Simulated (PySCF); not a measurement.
Ga(F)2(Cl)(NH3) (ClF2GaH3N), SMILES N.[F][Ga]([F])[Cl] (of its parts, which are bonded in the computed structure), neutral, multiplicity 1. The structure is a stationary point at PBE0-D3(BJ)/def2-SVP. The structure was generated by enumeration; whether it is a known compound was not checked.

Level of theory: PBE0-D3(BJ)/def2-SVP (PySCF).

Harmonic wavenumbers (cm⁻¹): 108, 116, 136, 150, 187, 202, 414, 418, 648, 651, 685, 726, 1205, 1613, 1616, 3489, 3622, 3627. Rotational constants (GHz): 3.094, 1.905, 1.853; symmetry number 1.

Question: Work out the zero-point energy and the ideal-gas rigid-rotor harmonic-oscillator thermochemistry at 298.15 K and 1 atm.

Answer: ZPE = ½ Σ hcν = ½ × 19612 cm⁻¹ = 117.31 kJ/mol. H − E(el) = 140.29 kJ/mol. Entropy in J/(mol K): translation 172.06, rotation 116.22, vibration 81.98, total 370.26. G − E(el) = 29.90 kJ/mol. Cp = 108.84 J/(mol K). Modes under 150 cm⁻¹ make the vibrational entropy uncertain.
